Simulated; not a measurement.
Species: the mendelevium ion Md2+. Configuration: [Rn] 5f13.

Method: Dirac Kohn-Sham, PBE, spin-unpolarised, spherical densities, finite nucleus; open shells fill j = l - 1/2 first; Fermi nuclear charge, rms radius 5.89 fm (estimated from 0.836 A^(1/3) + 0.57 fm); computed with a radial shooting solver on a logarithmic mesh with Libxc functionals.

Energy parts (eV):
| part | energy |
|---|---|
| total | -974452.17 |
| kinetic | 1263215.34 |
| electron-nucleus | -2579438.93 |
| Hartree | 357327.92 |
| exchange-correlation | -15556.50 |

Orbitals (lengths in bohr, moments of r in powers of bohr; <r^-3> diverges for s and p1/2; r(90%) holds 90 % of the orbital's charge):
| orbital | occ. | eigenvalue (eV) | r(90%) | <r^-3> | <r^4> | small-component weight |
|---|---|---|---|---|---|---|
| 1s1/2 | 2 | -145778.6 | 0.0221 | - | 1.174e-07 | 1.59e-01 |
| 2s1/2 | 2 | -28254.43 | 0.0777 | - | 0.00001510 | 3.82e-02 |
| 2p1/2 | 2 | -27381.33 | 0.0666 | - | 8.324e-06 | 3.85e-02 |
| 2p3/2 | 4 | -21223.03 | 0.0819 | 49880 | 0.00001881 | 3.11e-02 |
| 3s1/2 | 2 | -7346.043 | 0.189 | - | 0.0005366 | 1.33e-02 |
| 3p1/2 | 2 | -6935.789 | 0.181 | - | 0.0004450 | 1.33e-02 |
| 3p3/2 | 4 | -5482.587 | 0.209 | 12900 | 0.0008031 | 1.11e-02 |
| 3d3/2 | 4 | -4836.857 | 0.186 | 2318 | 0.0004956 | 1.10e-02 |
| 3d5/2 | 6 | -4559.840 | 0.194 | 1678 | 0.0005824 | 1.05e-02 |
| 4s1/2 | 2 | -1977.221 | 0.393 | - | 0.01041 | 5.00e-03 |
| 4p1/2 | 2 | -1784.765 | 0.393 | - | 0.01031 | 4.91e-03 |
| 4p3/2 | 4 | -1388.526 | 0.448 | 3585 | 0.01736 | 4.07e-03 |
| 4d3/2 | 4 | -1084.903 | 0.449 | 616.8 | 0.01725 | 3.85e-03 |
| 4d5/2 | 6 | -1014.963 | 0.464 | 433.0 | 0.01976 | 3.66e-03 |
| 4f5/2 | 6 | -614.8493 | 0.456 | 112.9 | 0.01815 | 3.31e-03 |
| 4f7/2 | 8 | -595.3054 | 0.463 | 104.2 | 0.01935 | 3.23e-03 |
| 5s1/2 | 2 | -465.6968 | 0.785 | - | 0.1681 | 1.75e-03 |
| 5p1/2 | 2 | -385.4844 | 0.814 | - | 0.1929 | 1.65e-03 |
| 5p3/2 | 4 | -282.0728 | 0.930 | 928.6 | 0.3300 | 1.32e-03 |
| 5d3/2 | 4 | -164.7089 | 1.04 | 137.4 | 0.5049 | 1.10e-03 |
| 5d5/2 | 6 | -149.4806 | 1.08 | 94.38 | 0.5913 | 1.03e-03 |
| 5f5/2 | 6 | -21.2651 | 1.71 | 13.14 | 4.307 | 5.53e-04 |
| 5f7/2 | 7 | -19.1164 | 1.79 | 11.63 | 5.297 | 5.21e-04 |
| 6s1/2 | 2 | -76.2230 | 1.76 | - | 4.188 | 4.18e-04 |
| 6p1/2 | 2 | -52.3501 | 1.99 | - | 6.786 | 3.34e-04 |
| 6p3/2 | 4 | -36.7324 | 2.41 | 127.9 | 14.63 | 2.25e-04 |

The highest occupied level is 5f7/2 at -19.116 eV. For comparison, the ionisation energy in NIST's Atomic Spectra Database is 24.3 eV (semi-empirical). In exact Kohn-Sham theory the highest level is minus the ionisation energy, but local and semilocal functionals leave it too shallow, through self-interaction and a potential that decays too fast; potentials with the right tail come closer. The electron density at the nucleus is 1.328e+07 e/bohr^3. The density falls to 0.001 e/bohr^3 at r = 3.49 bohr. Summed over all electrons, <r^2> = 52.05 bohr^2, which gives a Langevin (diamagnetic) susceptibility term of -41.2 x 10^-6 cm^3/mol.

Beside tabulated values, note that spin-unpolarised runs miss the spin-polarisation part of the exchange energy of open shells.

Run time: the calculation behind this took 0.17 s of wall time on one thread (processor not recorded).
